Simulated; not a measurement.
Species: Ce IV. Configuration: [Xe] 4f1.

All-electron calculation, Dirac Kohn-Sham, PBE, spin-unpolarised, spherical densities, point nucleus; open shells are shared between the two j in proportion to 2j + 1. Program: a radial shooting solver on a logarithmic mesh with Libxc functionals.

Energy parts (hartree):
| part | energy |
|---|---|
| total | -8863.8487 |
| kinetic | 9510.6060 |
| electron-nucleus | -21543.4551 |
| Hartree | 3378.4369 |
| exchange-correlation | -209.4365 |

Orbitals (lengths in bohr, moments of r in powers of bohr; r(90%) holds 90 % of the orbital's charge):
orbital      occ.  eigenvalue (hartree)  r(90%)      <r^4>      <r>      <r^2>
1s1/2           2             -1479.516  0.0443  1.775e-06  0.02457  0.0008207
2s1/2           2             -237.5228   0.163  0.0002922   0.1047    0.01300
2p1/2           2             -224.2917   0.145  0.0001839  0.08795   0.009534
2p3/2           4             -207.8793   0.153  0.0002293  0.09415    0.01080
3s1/2           2             -51.82715   0.409    0.01191   0.2783    0.08861
3p1/2           2             -46.22742   0.403    0.01109   0.2681    0.08352
3p3/2           4             -43.00187   0.420    0.01310   0.2802    0.09105
3d3/2           4             -33.21783   0.394    0.01004   0.2513    0.07456
3d5/2           6             -32.52521   0.399    0.01057   0.2551    0.07670
4s1/2           2             -11.17580   0.915     0.3054   0.6372     0.4582
4p1/2           2              -9.09616   0.954     0.3584   0.6560     0.4895
4p3/2           4              -8.40332   0.993     0.4211   0.6832     0.5307
4d3/2           4              -4.99039    1.11     0.6507   0.7385     0.6325
4d5/2           6              -4.86897    1.12     0.6852   0.7482     0.6490
4f5/2    0.428571              -1.05923    1.80      5.003    1.055      1.429
4f7/2    0.571429              -1.04664    1.82      5.190    1.065      1.454
5s1/2           2              -2.33738    2.15      9.288    1.503      2.531
5p1/2           2              -1.76047    2.41      14.56    1.667      3.129
5p3/2           4              -1.65450    2.51      17.18    1.738      3.401

The highest occupied level is 4f7/2 at -28.480 eV. Summed over all electrons, <r^2> = 38.37 bohr^2, which gives a Langevin (diamagnetic) susceptibility term of -30.4 x 10^-6 cm^3/mol. For comparison, the ionisation energy in NIST's Atomic Spectra Database is 36.91 eV (semi-empirical). In exact Kohn-Sham theory the highest level is minus the ionisation energy, but local and semilocal functionals leave it too shallow, through self-interaction and a potential that decays too fast; potentials with the right tail come closer. The density falls to 0.001 e/bohr^3 at r = 3.47 bohr.

Beside tabulated values, note that spin-unpolarised runs miss the spin-polarisation part of the exchange energy of open shells.

Time and hardware: the calculation behind this took 0.17 s of wall time on one thread (processor not recorded).
